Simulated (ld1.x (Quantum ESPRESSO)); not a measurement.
Cutoff test, Co (Z = 27), TM

ld1.x (Quantum ESPRESSO) 7.5 input, shortened:

```
&input
   title='Co', zed=27., rel=1, dft='PBE', iswitch=3,
   config='[Ar] 3d8 4s1 4p0'
 /
 &inputp
   pseudotype=2, tm=.true., lloc=-1, rcloc=0.80,
   nlcc=.true.
 /
3
3S  1  0   2.00   0.00  1.05  1.05  0.0
3P  2  1   6.00   0.00  1.10  1.10  0.0
3D  3  2   8.00   0.00  1.20  1.20  0.0
 &test
   configts(1)='3s2 3p6 3d8 4s1 4p0'
 /
```

Occupied shells without a wave of their own: 4s. They enter only through the test configuration that unscreens the potential, and ld1.x also counts them in the model core charge.

The pseudo-atom Hamiltonian at the reference potential is diagonalised in spherical Bessel functions j_l(qr) that vanish at 20 bohr, with q² up to the cutoff. All-electron valence levels (Ry): 3s -7.1738, 4s -0.3215, 3p -4.4814, 4p -0.0595, 3d -0.3114.

Q: How do the lowest levels (Ry) of each channel move with the cutoff, and are there ghosts?

A:

| cutoff (Ry) | s #1 | s #2 | p #1 | p #2 | d #1 | d #2 | f #1 | f #2 | Σ f·Δε (mRy) |
| --- | --- | --- | --- | --- | --- | --- | --- | --- | --- |
| 8 | -6.2073 | -0.2460 | -1.3077 | -0.0042 | 0.0591 | 0.1449 | 0.1104 | 0.2358 | 24033.5 |
| 18 | -6.9926 | -0.3283 | -3.0208 | -0.0319 | 0.0589 | 0.1432 | 0.1104 | 0.2358 | 12099.5 |
| 35 | -7.0321 | -0.3349 | -4.2339 | -0.0536 | 0.0584 | 0.1403 | 0.1104 | 0.2358 | 4731.7 |
| 55 | -7.1382 | -0.3357 | -4.4583 | -0.0590 | 0.0561 | 0.1251 | 0.1104 | 0.2358 | 3154.7 |
| 80 | -7.1660 | -0.3358 | -4.4808 | -0.0598 | -0.0679 | 0.0636 | 0.1104 | 0.2358 | 1971.5 |
| 120 | -7.1693 | -0.3380 | -4.4812 | -0.0599 | -0.2919 | 0.0612 | 0.1104 | 0.2358 | 168.1 |
| 200 | -7.1736 | -0.3393 | -4.4814 | -0.0599 | -0.3112 | 0.0611 | 0.1104 | 0.2358 | 2.1 |
| 350 | -7.1739 | -0.3393 | -4.4815 | -0.0599 | -0.3114 | 0.0611 | 0.1104 | 0.2358 | 0.1 |
| 400 | -7.1739 | -0.3393 | -4.4815 | -0.0599 | -0.3114 | 0.0611 | 0.1104 | 0.2358 | 0.0 |

Result: no extra level below or beside the all-electron valence levels (s, p, d, f tested); 10 mRy is reached at 160 Ry and 1 mRy at 260 Ry.

ld1.x takes every shell without a wave as core, so the model core holds the 4s electrons as well and exchange and correlation see them twice. This cancels in the reference configuration, but the file is broken for other ones, and its errors say nothing about a proper core correction. Its largest configuration-test error is -1222 meV.

Run time: the calculation behind this took 1.2 s (wall time) on one thread (processor not recorded).
